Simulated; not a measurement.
Reaction (redistribution): `[F][Sn]([F])([F])[GeH3]` + `C1[SiH2][SiH2]1` → `[F][SnH]([F])[F]` + `[GeH3][CH]1[SiH2][SiH2]1`

Isolated molecules relaxed with PBE0-D4/def2-TZVP; ΔE leaves out vibrations. CCSD(T)/CBS adds triple-zeta CCSD(T) − MP2 to the extrapolated MP2 energy (def2 sets, frozen cores). Functionals use def2-TZVPP. def2 core potentials past Kr. For Ge, Sn outer-core shells are correlated without core-valence functions, which leaves a few kJ/mol of doubt a bond. Scalar relativity is left out up to krypton.

```tsv
species	ωB97X-V energy (Eh)
`[F][Sn]([F])([F])[GeH3]`	-2592.57730
`C1[SiH2][SiH2]1`	-620.58368
`[F][SnH]([F])[F]`	-514.53712
`[GeH3][CH]1[SiH2][SiH2]1`	-2698.60152
```

Q: Work out ΔE.

A: ΔE = (-514.53712) + (-2698.60152) − (-2592.57730) − (-620.58368) = 0.02234 Eh = +0.61 eV. CCSD(T)/CBS gives +0.58 eV.

Largest T1 diagnostic among the species: 0.015.

In def2-TZVPP, CCSD(T) changes the Hartree–Fock value by −0.09 eV (the triples alone add −0.02 eV) and MP2 changes it by −0.11 eV. The D4 term adds −0.08 eV with B3LYP and −0.04 eV with PBE0; it sums over pairs of atoms, weighted by their polarisabilities, and B3LYP, whose exchange is more repulsive, gets the larger term.

B3LYP here is the variant with VWN-RPA as its local correlation; programs differ in this.

Wall times of runs on species here (5 to 12 atoms): PBE0-D4/def2-TZVPP single point (4 runs), 1.5 to 3.3 s each; PBE0-D4/def2-TZVP vibrational analysis (3 runs), 41 to 89 s each. They ran on 2 to 4 threads of AMD EPYC 7B13 or Intel Xeon Platinum 8488C (where recorded). Some hosts were shared, so the times are rough. The program was a development build.
